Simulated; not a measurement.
A set of 12 reactions (group exchange), with CCSD(T)/CBS values in kJ/mol:

| reaction | ΔE |
| --- | --- |
| `OBC[SiH3]` + `O[SiH](F)[SiH3]` → `O[SiH](F)[SiH2][SiH3]` + `CBO` | -1.0 |
| `C[CH2][AlH][SH]` + `COCI` → `C[CH2][AlH][I]` + `COCS` | -31.3 |
| `CO[SiH](F)[SiH3]` + CH₄ → `CO[SiH](C)[SiH3]` + H–F | 150.7 |
| `[BH2][GaH][CH2][SiH2]F` + CH₃NH₂ → `[BH2][GaH2]` + `NCC[SiH2]F` | 52.7 |
| `[CH3][Cd][O]C(C)(C)C` + `CC` → `C[CH2][Cd][CH3]` + `CC(C)(C)O` | 56.8 |
| `[SiH3]C1N=[C]1[ZnH]` + `BCl` → `Cl[BH][ZnH]` + `[SiH3]C1C=N1` | 49.5 |
| `CN[SiH](O)Br` + CH₄ → `CN[SiH](C)O` + HBr | 109.9 |
| `C=[C](C)[AlH2]` + `O=CC1(O)CC1` → `O[C]1([AlH2])CC1` + `C=C(C)C=O` | 14.6 |
| `BCC=O` + `BC(O)CC` → `BCC(B)O` + `CCC=O` | 22.2 |
| `[AlH2][O][GaH2]` + `[F][GaH2]` → `[F][GaH][GaH2]` + `[OH][AlH2]` | 38.9 |
| `[SiH3]B[SiH2]Cl` + `CC(C)=N` → `CC(=N)[SiH3]` + `CB[SiH2]Cl` | -24.5 |
| `ClBB[SeH]` + `C=C(C)F` → `FBBCl` + `C=C(C)[SeH]` | -56.9 |

Program: an electronic-structure code. Geometries: PBE0-D4/def2-TZVP. ΔE: electronic, gas phase. CCSD(T)/CBS is the MP2 limit (def2-TZVPP, def2-QZVPP) plus CCSD(T) − MP2 in def2-TZVPP, frozen cores. This one scheme is used for every species. DFT in def2-TZVPP. B3LYP here is the variant with VWN-RPA as its local correlation; programs differ in this. Elements past krypton have def2 core potentials. For Br, Cd, Ga, I, Se outer-core shells are correlated without core-valence functions, which leaves a few kJ/mol of doubt a bond. Scalar relativity is left out up to krypton. Each species was taken in one conformer, which may not be the lowest. Close contacts that the SMILES don't draw, and that count in the energies: O···B 1.67 Å in `BC(O)CC`.

(1) Give the mean, mean absolute and largest difference (level minus CCSD(T)/CBS, kJ/mol) for: PBE-D4, r2SCAN-D4, ωB97X-V, ωB97M-V, B2PLYP, PBE, r2SCAN, PBE0, B3LYP, MP2/def2-TZVPP, SCS-MP2/def2-TZVPP, CCSD/def2-TZVPP, MP2/def2-QZVPP, CCSD/CBS(def2). (An estimate is asked.)

The largest T1 diagnostic in the set is 0.015, for `Cl[BH][ZnH]` (customary mark 0.02).

CCSD(T)/CBS is a level of theory with its own doubt, and the functionals carry their triple-zeta basis error, so these figures describe this set and don't rank the functionals.

## Answers

(1) The calculation gave: 
```tsv
level	mean	mean absolute	largest
PBE-D4	-0.5	7.1	15.5
r2SCAN-D4	3.4	4.6	14.3
ωB97X-V	0.8	3.5	-7.3
ωB97M-V	0.4	3.0	5.0
B2PLYP	1.6	3.0	11.7
PBE	-0.7	7.3	17.3
r2SCAN	3.3	4.6	14.7
PBE0	-1.3	5.8	14.1
B3LYP	0.3	4.3	15.6
MP2/def2-TZVPP	1.9	5.3	13.6
SCS-MP2/def2-TZVPP	1.7	5.1	15.9
CCSD/def2-TZVPP	0.0	3.6	7.3
MP2/def2-QZVPP	1.5	4.8	9.9
CCSD/CBS(def2)	-0.8	1.7	-4.5
```

Wall times of runs on species here (2 to 19 atoms): PBE-D4/def2-TZVPP single point (47 runs), 0.2 to 15 s each on 2 to 4 threads, plus one NVIDIA H100 GPU for 2 of the runs; CCSD(T)/def2-QZVPP single point (8 runs), 0.75 s to 4.8 min each on 2 threads, plus one NVIDIA H100 GPU for 2 of the runs; MP2/def2-QZVPP single point (37 runs), 3.5 to 62 s each on 2 to 4 threads, plus one NVIDIA H100 GPU for 3 of the runs; PBE0-D4/def2-TZVP vibrational analysis (34 runs), 1.2 s to 6.4 min each on 2 to 4 threads. They ran on various AMD EPYC, Arm Neoverse and Intel Xeon processors (where recorded). Some hosts and some GPUs were shared with other jobs. The program was a development build.
